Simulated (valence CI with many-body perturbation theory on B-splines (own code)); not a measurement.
**Level structure of Cn⁶¹⁺**

Computed by valence CI with perturbative core correlation (CI+MBPT): five valence electrons over a frozen Dirac-Fock core [Kr] 4d10, a basis of 7 s, 7 p, 7 d, 7 f, 4 g, 2 h functions for each j, with the one-electron correlation potential Σ1, the two-electron term Σ2, the three-electron term Σ3, Breit, model QED; selected CI, second order for the rest, scaled by the run's own slope (own B-spline code, finite nucleus).

The last digits are not significant, and no measured levels were compared; by estimate large intervals hold to a few tenths of a per cent, small ones and those within an open d or f shell to about a per cent. Among the levels kept, up to 970 cm⁻¹ of a level comes from second order outside the variational space, and about a tenth of that is noise between levels of different J, which matters for small intervals. Only levels of the ground parity were solved; by the run's estimate the other parity begins above the list, which can be wrong where configurations are misplaced. The start configuration was taken from a lighter ion of the sequence.

Levels 91 to 135 of 192, with energies above the lowest level, (4f5/2^5) J=5/2. "Leading %" is the weight of the configuration and term that name the level; weights of strongly mixed levels are sums over their largest components and can fall short. In the jj column 3d3/2^4 stands for four electrons in 3d with j = 3/2.

```csv
No.,Configuration,Term,J,E (cm⁻¹),Leading %,Leading jj,Second component
91,4f⁵,²F°,5/2,1089700,38,4f5/2^3 4f7/2^2 (57 %),20 % 4f⁵ ²D°
92,4f⁵,⁴H°,7/2,1090200,29,4f5/2^2 4f7/2^3 (95 %),22 % 4f⁵ ⁴F°
93,4f⁵,²O°,23/2,1091400,100,4f5/2^2 4f7/2^3 (100 %),
94,4f⁵,²H°,11/2,1094800,38,4f5/2^2 4f7/2^3 (97 %),25 % 4f⁵ ⁴I°
95,4f⁵,⁶P°,3/2,1096500,31,4f5/2^2 4f7/2^3 (97 %),24 % 4f⁵ ²D°
96,4f⁵,⁴G°,5/2,1098700,23,4f5/2^2 4f7/2^3 (96 %),21 % 4f⁵ ⁴F°
97,4f⁵,²L°,15/2,1099100,41,4f5/2^2 4f7/2^3 (98 %),38 % 4f⁵ ⁴I°
98,4f⁵,⁴F°,9/2,1106800,31,4f5/2^2 4f7/2^3 (96 %),27 % 4f⁵ ²H°
99,4f⁵,⁴I°,13/2,1113400,51,4f5/2^2 4f7/2^3 (98 %),22 % 4f⁵ ²I°
100,4f⁵,²F°,7/2,1118100,38,4f5/2^2 4f7/2^3 (97 %),21 % 4f⁵ ⁴G°
101,4f⁵,⁴F°,5/2,1125200,20,4f5/2^2 4f7/2^3 (90 %),18 % 4f⁵ ⁴G°
102,4f⁵,²L°,17/2,1128200,84,4f5/2^2 4f7/2^3 (98 %),6 % 4f⁵ ⁴L°
103,4f⁵,⁴I°,9/2,1128700,33,4f5/2^2 4f7/2^3 (93 %),16 % 4f⁵ ⁴G°
104,4f⁵,²G°,7/2,1129700,44,4f5/2^2 4f7/2^3 (96 %),21 % 4f⁵ ⁴F°
105,4f⁵,²H°,11/2,1131300,31,4f5/2^2 4f7/2^3 (96 %),22 % 4f⁵ ²I°
106,4f⁵,⁴F°,3/2,1132000,32,4f5/2^2 4f7/2^3 (97 %),28 % 4f⁵ ²P°
107,4f⁵,⁴H°,13/2,1134200,44,4f5/2^2 4f7/2^3 (98 %),25 % 4f⁵ ⁴K°
108,4f⁵,²I°,11/2,1136500,46,4f5/2^2 4f7/2^3 (98 %),18 % 4f⁵ ²H°
109,4f⁵,²K°,15/2,1149100,50,4f5/2^2 4f7/2^3 (97 %),30 % 4f⁵ ⁴K°
110,4f⁵,⁴G°,9/2,1154300,30,4f5/2^2 4f7/2^3 (94 %),21 % 4f⁵ ²H°
111,4f⁵,⁴G°,7/2,1162800,32,4f5/2^2 4f7/2^3 (96 %),30 % 4f⁵ ⁴D°
112,4f⁵,²F°,5/2,1170500,55,4f5/2^2 4f7/2^3 (93 %),25 % 4f⁵ ²D°
113,4f⁵,²I°,13/2,1172900,27,4f5/2^2 4f7/2^3 (97 %),26 % 4f⁵ ²K°
114,4f⁵,⁴H°,7/2,1177400,26,4f5/2^2 4f7/2^3 (94 %),18 % 4f⁵ ⁶P°
115,4f⁵,²I°,11/2,1177500,41,4f5/2^2 4f7/2^3 (95 %),23 % 4f⁵ ⁴H°
116,4f⁵,²M°,17/2,1178300,50,4f5/2^2 4f7/2^3 (98 %),45 % 4f⁵ ⁴K°
117,4f⁵,²H°,9/2,1180600,52,4f5/2^2 4f7/2^3 (95 %),18 % 4f⁵ ⁴G°
118,4f⁵,²I°,13/2,1189100,38,4f5/2^2 4f7/2^3 (98 %),37 % 4f⁵ ²K°
119,4f⁵,²P°,1/2,1194900,58,4f5/2^2 4f7/2^3 (99 %),28 % 4f⁵ ⁴P°
120,4f⁵,²M°,19/2,1196900,94,4f5/2^2 4f7/2^3 (99 %),5 % 4f⁵ ²N°
121,4f⁵,²F°,5/2,1200200,46,4f5/2^2 4f7/2^3 (88 %),12 % 4f⁵ ⁴G°
122,4f⁵,²K°,15/2,1203800,72,4f5/2^2 4f7/2^3 (96 %),22 % 4f⁵ ⁴K°
123,4f⁵,⁴H°,11/2,1216600,37,4f5/2^2 4f7/2^3 (97 %),33 % 4f⁵ ²H°
124,4f⁵,⁴F°,3/2,1218500,50,4f5/2^2 4f7/2^3 (99 %),30 % 4f⁵ ⁴D°
125,4f⁵,⁴F°,9/2,1218900,35,4f5/2^2 4f7/2^3 (98 %),30 % 4f⁵ ⁴H°
126,4f⁵,²H°,9/2,1227300,37,4f5/2^2 4f7/2^3 (92 %),24 % 4f⁵ ⁴F°
127,4f⁵,²P°,1/2,1235800,46,4f5/2^2 4f7/2^3 (92 %),38 % 4f⁵ ⁴D°
128,4f⁵,²D°,3/2,1240900,57,4f5/2^2 4f7/2^3 (90 %),16 % 4f⁵ ⁴D°
129,4f⁵,²F°,7/2,1245400,41,4f5/2^2 4f7/2^3 (93 %),40 % 4f⁵ ²G°
130,4f⁵,⁴I°,11/2,1249300,51,4f5/2^2 4f7/2^3 (97 %),24 % 4f⁵ ²H°
131,4f⁵,⁴D°,5/2,1253300,32,4f5/2^2 4f7/2^3 (92 %),22 % 4f⁵ ⁴F°
132,4f⁵,²I°,13/2,1256500,45,4f5/2^2 4f7/2^3 (98 %),44 % 4f⁵ ²K°
133,4f⁵,⁴I°,15/2,1257100,47,4f5/2^2 4f7/2^3 (96 %),45 % 4f⁵ ²L°
134,4f⁵,²G°,7/2,1270500,41,4f5/2^2 4f7/2^3 (98 %),20 % 4f⁵ ⁴F°
135,4f⁵,²H°,9/2,1275800,42,4f5/2^2 4f7/2^3 (97 %),22 % 4f⁵ ⁴F°
```

Where two levels of one J and parity lie close, their mixing, g and order are uncertain.

The run behind this needed 4.9 min of wall time on one thread of Intel Xeon at 2.3 GHz. The host was shared with other jobs, which can slow a run.
